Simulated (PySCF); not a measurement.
Several orderings of computed values.

Each SMILES stands for a single optimised conformer of the isolated species, non-relativistic unless stated. Electronic properties by PySCF.

The conformers computed, where there is a choice (atom-mapped SMILES and torsion angles):
- `[CH3:1][O:2][C@@H:3]([C:4]#[N:5])[SiH2:6][CH:7]=[C:8]=[O:9]`: C1–O2–C3–C4 71°, O2–C3–Si6–C7 62°, C3–Si6–C7–C8 -13°
- `[CH2:1]=[N:2][C:3]1=[CH:4][CH2:5][O:6][C:7](=[O:8])[SiH2:9]1`: C1–N2–C3–C4 -68°
- `[CH2:1]=[N:2][C:3]1=[CH:4][SiH2:5][O:6][C:7](=[O:8])[CH2:9]1`: C1–N2–C3–C4 54°

**Question.** Rank by lowest triplet excitation (Tamm–Dancoff), highest first (TDA wB97X-D/def2-SVPD at GFN2-xTB geometries).
A. `C=NC1=C[SiH2]OC(=O)C1`
B. `C=NC1=CCOC(=O)[SiH2]1`
C. `C[C@@H]1[SiH2]Oc2conc21`
D. `O=C=C[SiH2][C@H](C#N)OC`

**Answer.** C (4.13 eV), D (3.93 eV), B (3.55 eV), A (3.35 eV).

**Question.** Give the two extremes of that set in kJ/mol.

**Answer.** `C=NC1=C[SiH2]OC(=O)C1`: 323 kJ/mol; `C[C@@H]1[SiH2]Oc2conc21`: 398 kJ/mol.

**Question.** Rank by HOMO–LUMO gap, lowest first (wB97X-D/def2-SVPD at GFN2-xTB geometries).
A. `CO[C@@H](C#N)[SiH2]C=C=O`
B. `C[C@@H]1[SiH2]Oc2conc21`
C. `C=NC1=C[SiH2]OC(=O)C1`
D. `C=NC1=CCOC(=O)[SiH2]1`

**Answer.** C (9.09 eV), D (9.41 eV), A (9.90 eV), B (10.07 eV).

**Question.** By how much do the two ends of that ranking differ?

**Answer.** By 0.98 eV, between `C[C@@H]1[SiH2]Oc2conc21` and `C=NC1=C[SiH2]OC(=O)C1`.

**Question.** Rank by electronic spatial extent ⟨r²⟩ about the centre of nuclear charge, lowest first (wB97X-D/def2-SVPD at GFN2-xTB geometries).
A. `O(C)[C@@H](C#N)[SiH2]C=C=O`
B. `C[C@@H]1[SiH2]Oc2conc21`
C. `C=NC1=C[SiH2]OC(=O)C1`
D. `C1(=O)[SiH2]C(=CCO1)N=C`

**Answer.** B (1242 bohr²), D (1406 bohr²), C (1431 bohr²), A (1505 bohr²).

**Question.** Give the two extremes of that set in Å².

**Answer.** `C[C@@H]1[SiH2]Oc2conc21`: 348 Å²; `CO[C@@H](C#N)[SiH2]C=C=O`: 421 Å².

**Question.** Rank by static isotropic polarisability, highest first (wB97X-D/def2-SVPD at GFN2-xTB geometries).
A. `C1(OCC=C([SiH2]1)N=C)=O`
B. `C[C@@H]1[SiH2]Oc2conc21`
C. `CO[C@H]([SiH2]C=C=O)C#N`
D. `C1(N=C)=C[SiH2]OC(C1)=O`

**Answer.** A (97.9 au), D (96.1 au), C (93.6 au), B (88.5 au).

**Question.** By how much do the two ends of that ranking differ?

**Answer.** By 9.4 au, between `C=NC1=CCOC(=O)[SiH2]1` and `C[C@@H]1[SiH2]Oc2conc21`.

**Question.** Rank by lowest singlet excitation, highest first (TDDFT wB97X-D/def2-SVPD at GFN2-xTB geometries).
A. `C=NC1=C[SiH2]OC(=O)C1`
B. `N(=C)C1=CCOC(=O)[SiH2]1`
C. `C[C@@H]1[SiH2]OC2=CON=C21`
D. `CO[C@@H](C#N)[SiH2]C=C=O`

**Answer.** C (5.85 eV), B (4.46 eV), A (4.33 eV), D (4.21 eV).

Timing: 4 timed runs behind this (TDDFT wB97X-D/def2-SVPD; inputs of 16 atoms) needed 70 s to 2.1 min of wall time each, on one thread of Arm Neoverse N1 or Arm Neoverse V2. The hosts were shared, so the times are rough.
